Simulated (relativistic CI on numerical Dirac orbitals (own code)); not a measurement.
Calculated at this level of theory: Dirac-Coulomb-Breit CI, orbitals from a KLI potential per configuration, a model potential for QED, unscaled Slater integrals (own radial code, finite nucleus).

The strongest absorption lines from the ground level of an ion, among the configurations computed and to levels below about 31600 eV (vacuum wavelength in Å, gf): 0.4050 (0.21), 0.4932 (0.14), 0.5044 (0.91), 0.5129 (0.39), 0.5330 (0.26), 0.6747 (2.2), 0.6910 (0.16), 0.7954 (0.24).

Problem. Which ion is it?
A. Og CIX
B. Rn LXXVII
C. No XCIII
D. Ds CI

Solution. C. No XCIII has 10 electrons and the ground level 2s²2p⁶ ¹S0; the strongest line goes to 2s²2p⁵3d ¹P°1. The pattern of lines fixes the number of electrons, and along that sequence the line energies rise steadily with the charge (about as its square where n changes within one kind of shell, about linearly where n is kept but much faster in heavy ions where fine structure, which grows about as Z⁴, sets the gap, and irregularly where shells cross), which fixes Z. Configurations outside the model, such as inner-shell arrays, can give stronger lines. At this charge energies of transitions that change n are usually good to better than 1 %, and those within a shell (Δn = 0) to a few per cent.

LS names give the leading component of a level, which can be under half, so a name can repeat, a term be missing and a line seem to break the LS rules.

Time and hardware: the run behind this took 1.4 s of wall time on one thread (processor not recorded).
